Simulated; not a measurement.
`[CH2]1[AlH][GaH]1` + `[SH][Al]([SH])[Cl]` → `[Cl][Al]1[CH2][GaH]1` + `[SH][AlH][SH]`  (redistribution)

Isolated molecules relaxed with PBE0-D4/def2-TZVP; ΔE leaves out vibrations. CCSD(T)/CBS adds triple-zeta CCSD(T) − MP2 to the extrapolated MP2 energy (def2 sets, frozen cores). This one scheme is used for every species. Functionals use def2-TZVPP. B3LYP here is the variant with VWN-RPA as its local correlation; programs differ in this. For Ga outer-core shells are correlated without core-valence functions, which leaves a few kJ/mol of doubt a bond. Scalar relativity is left out up to krypton. Each species was taken in one conformer, which may not be the lowest.

```csv
level,ΔE (kJ/mol),difference from CCSD(T)/CBS
PBE-D4,-10.9,-0.7
r2SCAN0-D4,-9.3,0.9
revPBE,-13.5,-3.3
BLYP,-13.0,-2.8
r2SCAN,-8.8,1.4
PBE0,-12.6,-2.4
B3LYP,-12.5,-2.3
r2SCANh,-9.2,1.0
r2SCAN0,-9.8,0.4
RPA@PBE/def2-TZVPP,-11.1,-0.9
CCSD/def2-SVP,-11.8,-1.6
HF/def2-TZVPP,-13.3,-3.1
MP2/def2-TZVPP,-11.8,-1.6
CCSD(T)/def2-TZVPP,-11.8,-1.6
MP2/def2-QZVPP,-10.7,-0.5
MP2/CBS(def2),-10.1,0.1
CCSD(T)/CBS,-10.2,0
```

Largest T1 diagnostic among the species: 0.015.

The D4 term adds +3.4 kJ/mol with B3LYP and +1.8 kJ/mol with PBE0; it sums over pairs of atoms, weighted by their polarisabilities, and B3LYP, whose exchange is more repulsive, gets the larger term. Leaving LDA and LC-ωPBE aside and taking each functional with its dispersion term where it has one, the values, not all of them listed here, spread over 3.9 kJ/mol, from PBE-QIDH to r2SCAN-D4.

CCSD(T)/CBS has its own doubt, a few kJ/mol and more with outer-core shells, so smaller differences from it don't rank the levels.

Wall times of runs on species here (6 to 7 atoms): CCSD(T)/def2-SVP single point (4 runs), 1.7 to 2.8 s each; PBE0-D4/def2-TZVPP single point (4 runs), 2.5 to 4.2 s each; MP2/def2-QZVPP single point (3 runs), 16 to 19 s each; PBE0-D4/def2-TZVP vibrational analysis (4 runs), 80 s to 1.8 min each. They ran on 2 threads of Arm Neoverse V1 or Intel Xeon 6975P-C (where recorded). Some hosts were shared, and the program was a development build.
